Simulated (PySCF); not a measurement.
## Distorted geometries of Th(NH)2

Th(NH)2 (singlet). PySCF 2.14.0, RKS PBE, Th Stuttgart RSC 1997 with ECP60, N def2-SVP, H def2-SVP; non-relativistic Hamiltonian with scalar-relativistic core potentials where named; density fitting; no spin-orbit coupling. Relaxed geometry:

```xyz
5

Th    1.0386   -0.0175    0.0000
N    -0.0645    0.0011    1.6620
H    -0.8369    0.0141    2.3416
N    -0.0645    0.0011   -1.6620
H    -0.8369    0.0141   -2.3416
```

Order these distorted geometries by energy above the relaxed one, lowest first.
A.
```xyz
5

Th    1.0112   -0.0682    0.0022
N    -0.0254    0.0694    1.6426
H    -0.8371    0.0127    2.3450
N    -0.0711    0.0194   -1.6740
H    -0.8419   -0.0204   -2.3158
```
B.
```xyz
5

Th    1.1010   -0.0515   -0.0303
N     0.0990    0.0386    1.7164
H    -0.9379    0.0168    2.4653
N    -0.1278   -0.0277   -1.6508
H    -0.8986    0.0367   -2.5007
```
C.
```xyz
5

Th    1.0266   -0.0006    0.1099
N    -0.0158    0.0129    1.6097
H    -0.7847    0.0403    2.3002
N    -0.1599    0.0262   -1.6266
H    -0.8305   -0.0660   -2.3932
```

A (0.12 eV), C (0.66 eV), B (1.08 eV).

Which forces (eV/Å) act in the one that lies 0.66 eV up?


```
Th   2.48  0.05 -7.34
N   -3.90  0.06  5.59
H    0.07 -0.02 -0.05
N    1.63 -0.18  1.85
H   -0.27  0.09 -0.04
```
Forces carry noise of the integration grid, about 0.01 to 0.03 eV/Å.

No other spin state of this charge was computed.

Run times: 5 timed runs behind this (inputs of 5 atoms) needed 7.2 s to 1.9 min of wall time each (median 7.8 s), on 2 threads of Arm Neoverse V1. The hosts were shared with other jobs.
